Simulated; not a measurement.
## Telling isomers of C2HF3Si apart by their spectra

These gas-phase data were calculated for one isomer of C2HF3Si at PBE0-D4/def2-SVP (harmonic, unscaled wavenumbers; equilibrium rotational constants with average atomic masses):

* rotational constants: 3.994, 2.116, 2.116 GHz
* all wavenumbers above 1500 cm⁻¹: 3471, 2193

Candidates:

(1) `FC#C[SiH](F)F`, a singlet
(2) `C#C[Si](F)(F)F`, a singlet
(3) `FC1=C[Si]1(F)F`, a singlet

Q: Assign the data to one candidate and say why.

A: Candidate (2). The band at 3471 cm⁻¹ lies where the ≡C–H stretch is expected; (1), (3) have no mode between 3300 and 3560 cm⁻¹.

The same quantities for all candidates:

```
     rotational constants (GHz)  wavenumbers above 1500 cm⁻¹  E above the lowest, PBE0-D4/def2-SVP (kcal/mol)
(1)         6.658, 1.265, 1.121                   2399, 2337                                             55.4
(2)         3.994, 2.116, 2.116                   3471, 2193                                              0.0
(3)         5.448, 1.918, 1.735                   3235, 1664                                             48.8
```

Harmonic stretches to hydrogen usually lie a few per cent above observed fundamentals. Programs: an electronic-structure code.

Timing: 6 timed runs behind this (inputs of 7 atoms) took 8.7 to 53 s of wall time each (median 31 s), on 2 threads of Arm Neoverse V1. Launch command: `dft run input.yaml --threads 2 --pin off --max-ram 5220MiB --events-out events.jsonl --progress --plain --runs-dir runs`. The hosts were shared with other jobs. The program was a development build.
